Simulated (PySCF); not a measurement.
**Computed properties of C2H4N2OSi, SMILES O[SiH]1N=CC=N1**

C2H4N2OSi, SMILES O[SiH]1N=CC=N1. Geometry: B3LYP-D3(BJ)/def2-SVP. This is a generated structure with no PubChem entry under its InChIKey; it may be hypothetical. One conformer was computed; it need not be the lowest. All values are computed for the isolated molecule unless a solvent is named; none is compared with measurement here.

**Structure.** The optimised structure has Cs symmetry. All 24 harmonic modes at B3LYP-D3(BJ)/def2-SVP (PySCF) are real, so it is a minimum. With heavy atoms numbered as in [OH:1][SiH:2]1[N:3]=[CH:4][CH:5]=[N:6]1, the shortest bond between them is N3–C4 at 1.275 Å and the longest Si2–N3 at 1.800 Å.

**Vibrations.** The strongest infrared lines (harmonic, unscaled, degenerate partners summed) lie at 956 cm⁻¹ (184 km/mol, Si 44 %, O 35 %, H 17 %), 848 cm⁻¹ (141 km/mol, C 50 %, H 40 %), 915 cm⁻¹ (120 km/mol, C 43 %, N 39 %, H 13 %). The softest mode is at 155 cm⁻¹ and the zero-point energy is 41.1 kcal/mol.

**Electronic structure.** M06-2X/def2-TZVP (PySCF) places the frontier levels at -9.07 and -1.53 eV, a gap of 7.54 eV, and gives a dipole moment of 2.37 D and a mean polarisability of 56.7 bohr³. PBE/def2-TZVP (PySCF) at the same geometry gives -6.26 and -3.50 eV, so its gap is 4.78 eV narrower. An orbital gap is neither the optical nor the fundamental gap.

**Excitations.** TDDFT-M06-2X/def2-SVPD (PySCF) has S1 at 3.47 eV (358 nm, f = 0.001, dark); the most intense of the 10 singlets computed lies at 7.68 eV (f = 0.03). T1 (TDA) is at 3.06 eV. TDDFT-PBE/def2-SVPD (PySCF) puts S1 at 3.00 eV. With M06-2X no vertical singlet excitation falls in the visible range (under 3.1 eV), whereas with PBE S1 lies just inside it.

**NMR.** GIAO shifts at HF/pcSseg-1 (PySCF) (non-relativistic, atoms alike by connectivity averaged): ¹³C at 177.5 ppm against TMS; ¹H from 2.4 to 8.6 ppm against TMS; ²⁹Si at -6.4 ppm against TMS.

**Solvation.** SMD-PBE0/def2-SVP (PySCF) gives -9.1 kcal/mol in water, -4.2 kcal/mol in benzene, -4.2 kcal/mol in toluene (1 M in both phases, gas-phase geometry); of these solvents water holds the molecule best.
